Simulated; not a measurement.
Values are calculated unless marked as measured or tabulated.
All-electron atom: Cf43+ in [Kr] 4d10 4f9.

Code: a radial shooting solver on a logarithmic mesh with Libxc functionals. Model: scalar-relativistic Kohn-Sham, PBEsol, spin-polarised, spherical densities, finite nucleus; open shells are filled with parallel spins first (spin-orbit coupling, left out, can overturn this in heavy ions); Fermi nuclear charge, rms radius 5.84 fm (estimated from 0.836 A^(1/3) + 0.57 fm).

Energy parts (eV):
total: -865951.04
kinetic: 1052102.74
electron-nucleus: -2122589.40
Hartree: 216836.84
exchange-correlation: -12301.22

Orbitals (lengths in bohr, moments of r in powers of bohr; r(max) is where P^2 peaks):
| orbital | occ. | eigenvalue (eV) | <r^2> | <1/r> | r(max) |
|---|---|---|---|---|---|
| 1s up | 1 | -137183.2 | 0.0002180 | 138.0 | 0.007214 |
| 1s down | 1 | -137183.2 | 0.0002180 | 138.0 | 0.007214 |
| 2s up | 1 | -27684.90 | 0.003227 | 32.58 | 0.04371 |
| 2s down | 1 | -27684.52 | 0.003227 | 32.58 | 0.04371 |
| 2p up | 3 | -22790.63 | 0.002990 | 26.21 | 0.03806 |
| 2p down | 3 | -22790.27 | 0.002989 | 26.21 | 0.03806 |
| 3s up | 1 | -8380.969 | 0.02058 | 11.97 | 0.1241 |
| 3s down | 1 | -8373.048 | 0.02056 | 11.98 | 0.1240 |
| 3p up | 3 | -7038.515 | 0.02259 | 10.21 | 0.1284 |
| 3p down | 3 | -7029.935 | 0.02256 | 10.21 | 0.1283 |
| 3d up | 5 | -5990.041 | 0.01887 | 9.392 | 0.1052 |
| 3d down | 5 | -5983.288 | 0.01883 | 9.400 | 0.1051 |
| 4s up | 1 | -3353.168 | 0.08910 | 5.410 | 0.2716 |
| 4s down | 1 | -3341.914 | 0.08925 | 5.402 | 0.2717 |
| 4p up | 3 | -2896.758 | 0.1033 | 4.728 | 0.2914 |
| 4p down | 3 | -2886.443 | 0.1035 | 4.720 | 0.2915 |
| 4d up | 5 | -2489.018 | 0.1074 | 4.327 | 0.2907 |
| 4d down | 5 | -2478.783 | 0.1077 | 4.318 | 0.2909 |
| 4f up | 7 | -2093.565 | 0.09422 | 4.038 | 0.2434 |
| 4f down | 2 | -2081.477 | 0.09471 | 4.031 | 0.2438 |

The highest occupied level is 4f down at -2081.5 eV. Spin moment in Bohr magnetons: 5. For comparison, the ionisation energy in NIST's Atomic Spectra Database is 2050 eV (theoretical). In exact Kohn-Sham theory the highest level is minus the ionisation energy, but local and semilocal functionals leave it too shallow, through self-interaction and a potential that decays too fast; potentials with the right tail come closer. The spin density at the nucleus is -149.7 e/bohr^3 (1s 0.2, 2s -37.5, 3s -291.8, 4s 179.4). The density falls to 0.001 e/bohr^3 at r = 0.93 bohr. Summed over all electrons, <r^2> = 3.113 bohr^2, which gives a Langevin (diamagnetic) susceptibility term of -2.47 x 10^-6 cm^3/mol.

Cost: the calculation behind this took 0.2 s of wall time on one thread (processor not recorded).
